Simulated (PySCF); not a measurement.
A side-by-side comparison of computed properties.

First species: 2-isopropyliminopropane, C6H13N.
Bonds: C1–C2, C2–C3, C2–N4 (double), N4–C5, C5–C6, C5–C7. Hydrogens: H8, H9, H10 on C1; H11, H12, H13 on C3; H14 on C5; H15, H16, H17 on C6; H18, H19, H20 on C7.

Second species: 1-ethylpyrrolidine, C6H13N.
SMILES with atom numbers: `[CH3:1][CH2:2][N:3]1[CH2:4][CH2:5][CH2:6][CH2:7]1` (hydrogens: H8, H9, H10 on C1; H11, H12 on C2; H13, H14 on C4; H15, H16 on C5; H17, H18 on C6; H19, H20 on C7)

Geometry (PBE0-D3(BJ)/def2-SVP, Å), atoms numbered from 1 in this order:
```
atom  x, y, z in Å
C1     2.692    0.243    0.067
C2     1.544   -0.637   -0.392
N3     0.271   -0.238    0.150
C4    -0.225    1.053   -0.279
C5    -1.679    1.076    0.206
C6    -2.047   -0.412    0.389
C7    -0.813   -1.159   -0.111
H8     3.654   -0.159   -0.285
H9     2.604    1.270   -0.320
H10    2.718    0.296    1.166
H11    1.733   -1.674   -0.067
H12    1.516   -0.665   -1.509
H13    0.377    1.876    0.134
H14   -0.189    1.147   -1.391
H15   -1.766    1.619    1.158
H16   -2.332    1.587   -0.516
H17   -2.219   -0.637    1.452
H18   -2.955   -0.702   -0.158
H19   -0.909   -1.377   -1.202
H20   -0.645   -2.122    0.397
```

Levels: CAM-B3LYP/def2-SVPD for HOMO energy, LUMO energy, HOMO–LUMO gap and static isotropic polarisability; TDDFT CAM-B3LYP/def2-SVPD for lowest singlet excitation. Geometries: PBE0-D3(BJ)/def2-SVP. Each species is one conformer at its optimised geometry, gas phase, non-relativistic unless stated; the electronic structure was computed with PySCF and density fitting.

Dipoles, sizes and rotational constants follow the conformer. The torsions of the flexible species, by atom-mapped SMILES:
- `[CH3:1][C:2]([CH3:3])=[N:4][CH:5]([CH3:6])[CH3:7]`: C2–N4–C5–C6 -109°

The conformers of `CCN1CCCC1` aren't listed.

```
                       property  column X  column Y
                    HOMO energy  -8.26 eV  -7.49 eV
                    LUMO energy   1.21 eV   1.45 eV
                  HOMO–LUMO gap   9.47 eV   8.94 eV
      lowest singlet excitation   5.17 eV   6.13 eV
static isotropic polarisability   84.2 au   80.3 au
```

Question: Which column belongs to which species?

Answer: Column X is the first species and column Y the second. The first has 20 atoms and 56 electrons, the second 20 and 56.

Question: How does each property change from the first species to the second?

Answer: HOMO energy +0.77 eV; LUMO energy +0.24 eV; HOMO–LUMO gap -0.53 eV; lowest singlet excitation +0.96 eV; static isotropic polarisability -3.9 au.

On the first: S1 lies 4.30 eV below the HOMO–LUMO gap; its leading configuration is HOMO→LUMO+1, weight 0.89. The 6 singlets span 5.17 to 7.90 eV, and their oscillator strengths add up to 0.49.

On the second: No computed singlet falls in the visible range (750 to 380 nm, 1.65 to 3.26 eV); S1 lies 2.87 eV above its blue end. The 10 singlets span 6.13 to 8.71 eV, and their oscillator strengths add up to 0.29.

Timing: of two timed runs behind this (TDDFT CAM-B3LYP/def2-SVPD; inputs of 20 atoms), the shorter took 62 s of wall time and the longer 78 s, on one thread of Arm Neoverse V1 (where recorded). Some hosts were shared with other jobs, which can slow a run.
